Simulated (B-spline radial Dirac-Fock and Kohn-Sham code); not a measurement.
Compton profile of Cf⁴⁸⁺

System: californium as Cf⁴⁸⁺, [Kr] 4d10 4f4.

Calculated with a B-spline atomic structure program, using the impulse approximation on configuration-average Dirac-Fock orbitals. pz is in atomic units of momentum; subshell profiles are per electron, for a selection of subshells; open shells are spread over both j values by their weights.

```tsv
pz	J total	J 2s1/2	J 3p1/2	J 4p1/2	J 4f7/2
0	1.883	0.0242	0.0306	0.0604	0.0368
0.6	1.879	0.0242	0.0306	0.0604	0.0368
0.8	1.876	0.0242	0.0306	0.0604	0.0368
1	1.871	0.0241	0.0305	0.0603	0.0368
1.2	1.866	0.0241	0.0305	0.0603	0.0368
1.4	1.860	0.0241	0.0305	0.0602	0.0368
1.6	1.853	0.0240	0.0305	0.0601	0.0368
1.8	1.845	0.0240	0.0305	0.0600	0.0368
2	1.836	0.0240	0.0305	0.0598	0.0368
2.5	1.808	0.0238	0.0305	0.0590	0.0368
3	1.774	0.0237	0.0305	0.0577	0.0368
4	1.685	0.0233	0.0303	0.0533	0.0368
5	1.570	0.0227	0.0299	0.0464	0.0365
7	1.291	0.0214	0.0283	0.0290	0.0348
10	0.8870	0.0189	0.0239	0.00999	0.0275
15	0.5017	0.0141	0.0136	0.00504	0.0119
20	0.3160	0.00947	0.00574	0.00372	0.00388
30	0.1384	0.00337	0.00125	0.000571	0.000370
40	0.06825	0.00112	0.00110	0.000293	4.30e-05
60	0.02275	0.000566	0.000625	0.000194	1.22e-06
100	0.005602	0.000376	0.000105	3.35e-05	< 1e-6
```

J(0) = 1.883. The 4d5/2 subshell gives the largest part, 16 %.

Mean momentum ⟨p⟩ by subshell (a.u.): 1s1/2 127, 2s1/2 44.9, 2p1/2 57.8, 2p3/2 44.5, 3s1/2 22.1, 3p1/2 26.3, 3p3/2 22.3, 3d3/2 26.8, 3d5/2 25.7, 4s1/2 12.7, 4p1/2 14.3, 4p3/2 12.8, 4d3/2 14.5, 4d5/2 14.1, 4f5/2 15.8, 4f7/2 15.5.
